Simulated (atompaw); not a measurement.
# Logarithmic derivatives: Pu (Z = 94), PAW (atompaw)

| Item | Value |
| --- | --- |
| Element | Pu (Z = 94) |
| Generator | atompaw 4.2.0.5 |
| Type | PAW |
| Functional | PBE |
| Relativity | scalar-relativistic |
| Frozen core | [Xe] 4f14 5d10 |
| Valence charge | 16 |
| Reference configuration | 5f6 6s2 6p6 6d0 7s1 7p1 |
| Partial waves | 6s (bound): rc 1.80 bohr; 7s (bound): rc 2.90 bohr; 6p (bound): rc 2.65 bohr; 7p (bound): rc 2.90 bohr; 6d (bound, empty): rc 2.90 bohr; 6d channel at 1.8 Ry: rc 2.90 bohr; 5f (bound): rc 1.85 bohr; 5f channel at 0.6 Ry: rc 2.90 bohr |
| Local potential | bessel scheme, radius 2.80 bohr |
| Core correction | smooth core density matched at 2.30 bohr |
| Augmentation charge | sinc compensation charge, radius 2.20 bohr; PAW radius 2.90 bohr; waves and projectors: custom polynom2 7 10 vanderbiltortho |

The phase is arctan(r·u′/u) with u = r·R(r), unwrapped; energies in Ry, scanned from -6 to 5 Ry. A pole is an energy at which the radial function vanishes at the test radius. The pseudo phase is shifted by a multiple of π to meet the all-electron one at the reference energy, and phase errors are pseudo minus all-electron; the curves can meet again beyond the range given. Levels narrower than the energy grid can be missing from the lists of poles.

| channel | radius (bohr) | reference energy (Ry) | poles, all-electron | poles, pseudo | unbroken range about the reference energy with phases within 0.05 rad | phase error 1 Ry above the reference energy (rad) |
| --- | --- | --- | --- | --- | --- | --- |
| s | 2.91 | -0.35 | -3.65, 2.69 | -3.65, 2.31 | below 2.9 | -0.018 |
| p | 2.91 | -0.12 | -1.49, 4.64 | -1.49, 1.71 | below 0.8 | -0.057 |
| d | 2.91 | -0.18 | 0.99 | 1.00 | below 3.5 | +0.000 |
| f | 2.91 | -0.26 | -0.14, 4.20 | -0.14, 4.79 | below 1.8 | +0.000 |

Phases in the s channel:

| E (Ry) | all-electron | pseudo |
| --- | --- | --- |
| -6.00 | 1.411 | 1.410 |
| -5.52 | 1.401 | 1.399 |
| -5.04 | 1.387 | 1.386 |
| -4.56 | 1.365 | 1.364 |
| -4.08 | 1.305 | 1.302 |
| -3.60 | -1.634 | -1.635 |
| -3.12 | -1.754 | -1.755 |
| -2.64 | -1.794 | -1.796 |
| -2.16 | -1.835 | -1.837 |
| -1.68 | -1.890 | -1.892 |
| -1.20 | -1.979 | -1.981 |
| -0.72 | -2.156 | -2.157 |
| -0.24 | -2.635 | -2.635 |
| 0.24 | -3.709 | -3.724 |
| 0.72 | -4.294 | -4.313 |
| 1.20 | -4.502 | -4.522 |
| 1.68 | -4.603 | -4.627 |
| 2.16 | -4.664 | -4.695 |
| 2.64 | -4.709 | -4.750 |
| 3.12 | -4.745 | -4.804 |
| 3.60 | -4.779 | -4.873 |
| 4.08 | -4.814 | -4.989 |
| 4.56 | -4.856 | -5.308 |

The atompaw run behind this took 12 s of wall time on one thread (processor not recorded).
